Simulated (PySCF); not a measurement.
Structure problem from calculated spectra and properties.

Formula: C7H8ClFSi.

* Rotational structure: rotational constants A, B, C: 1.966, 0.533, 0.486 GHz [GFN2-xTB]
* NMR, other nuclei: isotropic shieldings of nuclei other than C and H, by class: 256 (1 F), 386 (1 Si), 704 (1 Cl) ppm [GIAO PBE0/pcSseg-1]
* 1H NMR: chemical shifts (computed TMS as zero) by class: 6.22 (1 H), 6.19 (1 H), 5.62 (1 H), 5.31 (1 H), 4.82 (1 H), 2.12 (3 H) ppm [GIAO PBE0/pcSseg-1]
* Dipole: 3.18 D [PBE0/pcSseg-1]
* 13C NMR: chemical shifts (computed TMS as zero) by class: 174.9 (1 C), 152.7 (1 C), 141.9 (1 C), 136.7 (1 C), 134.6 (1 C), 104.4 (1 C), 29.3 (1 C) ppm [GIAO PBE0/pcSseg-1]

Electronic properties: PySCF, gas phase, density fitting. Levels stand in brackets. Isolated species at its GFN2-xTB geometry (one conformer only). NMR classes are plain means over equivalent atoms (diastereotopic ones count apart unless rotation or inversion swaps them), as if these changed places fast.

Question: Propose a structure and show how it fits.

Answer: Numbering: `[CH2:1]=[C:2]([CH3:3])[Si@@H:4]1[CH:5]=[C:6]([F:7])[C:8]([Cl:9])=[CH:10]1`. Its formula, C7H8ClFSi, gives 4 degrees of unsaturation: 1 ring and 3 π bonds in the structure found. 7 carbons fall into 7 classes; from least to most shielded: vinylic C–F carbon [C6] (174.9 ppm), vinylic C–Cl carbon [C8] (152.7 ppm), fully substituted alkene carbon [C2] (141.9 ppm), terminal =CH2 carbon [C1] (136.7 ppm), alkene CH carbon [C10] (134.6 ppm), alkene CH carbon [C5] (104.4 ppm), allylic carbon [C3] (29.3 ppm). Hydrogen classes from least to most shielded: 1 H on a terminal =CH2 carbon, C1 (6.22 ppm), 1 H on an alkene CH carbon, C10 (6.19 ppm), 1 H on a terminal =CH2 carbon, C1 (5.62 ppm), 1 H on an alkene CH carbon, C5 (5.31 ppm), 1 H on an SiH silicon, Si4 (4.82 ppm), 3 H on an allylic carbon, C3 (2.12 ppm). The other shieldings belong to: 256 ppm, vinyl fluorine [F7]; 386 ppm, SiH silicon [Si4]; 704 ppm, vinyl chlorine [Cl9]. The optimised geometry has point group C1 and is an asymmetric top. Structure: `C=C(C)[Si@@H]1C=C(F)C(Cl)=C1`. Computed isomers that give other values at the same levels: `C#C[C@@]1(Cl)C([SiH2]F)=C[C@@H]1C` (13C chemical shifts (computed TMS as zero) by class: 169.3 (1 C), 157.1 (1 C), 87.1 (1 C), 84.0 (1 C), 65.5 (1 C), 57.5 (1 C), 19.3 (1 C) ppm); `C#C[C@@]1(Cl)C([SiH2]F)=C[C@H]1C` (13C chemical shifts (computed TMS as zero) by class: 168.7 (1 C), 156.9 (1 C), 87.0 (1 C), 85.3 (1 C), 65.1 (1 C), 59.7 (1 C), 18.3 (1 C) ppm); `C=C(Cl)C#C[Si@@H](F)/C=C/C` (13C chemical shifts (computed TMS as zero) by class: 159.7 (1 C), 132.6 (1 C), 132.0 (1 C), 130.1 (1 C), 107.4 (1 C), 102.6 (1 C), 27.3 (1 C) ppm). The assignments are read from this structure; whether some other isomer fits the data as well wasn't checked. The mirror image fits equally.

Shape of the structure used: `[CH2:1]=[C:2]([CH3:3])[Si@@H:4]1[CH:5]=[C:6]([F:7])[C:8]([Cl:9])=[CH:10]1`: C1–C2–Si4–C5 51°.

Timing: 4 timed runs behind this (PBE0/pcSseg-1 NMR shielding; inputs of 18 atoms) took 94 s to 1.9 min of wall time each, on one thread of Arm Neoverse N1. The hosts were shared, so the times are rough.
